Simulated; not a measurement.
Problem. All-electron atom: Ra+ in [Rn] 7s1 (the NIST ground configuration). All-electron calculation, non-relativistic Kohn-Sham, PBE, spin-polarised, spherical densities, point nucleus; open shells are filled with parallel spins first (spin-orbit coupling, left out, can overturn this in heavy ions); relativity is left out, which matters for an element this heavy. Program: a radial shooting solver on a logarithmic mesh with Libxc functionals. Some entries of the table are withheld. Estimate them.

orbital,occ.,eigenvalue (eV),<1/r> (bohr^-1)
1s up,1,-91567.33,87.44
1s down,1,-91567.32,87.44
2s up,1,-15716.56,20.69
2s down,1,-15716.55,20.69
2p up,3,-15179.32,20.73
2p down,3,-15179.32,20.73
3s up,1,-3888.150,8.109
3s down,1,-3888.147,8.109
3p up,3,-3628.250,8.070
3p down,3,-3628.247,8.070
3d up,5,-3142.914,8.016
3d down,5,-3142.911,8.016
4s up,1,-946.0658,3.632
4s down,1,-946.0607,3.632
4p up,3,-828.3851,3.553
4p down,3,-828.3798,3.553
4d up,5,-609.7669,3.393
4d down,5,-609.7614,3.393
4f up,7,-309.2042,3.131
4f down,7,-309.1986,3.131
5s up,1,-199.7051,1.640
5s down,1,-199.6923,1.640
5p up,3,-156.2775,1.546
5p down,3,-156.2631,1.546
5d up,5,-81.9290,1.332
5d down,5,-81.9074,1.332
6s up,1,-33.6716,0.6825
6s down,1,-33.5934,0.6835
6p up,3,(1),0.5957
6p down,3,(2),0.5980
7s up,1,-7.2214,0.2633

Solution. 
(1) 6p up eigenvalue (eV): -22.3702
(2) 6p down eigenvalue (eV): -22.2499

The calculation behind this took 0.46 s on one thread (processor not recorded).
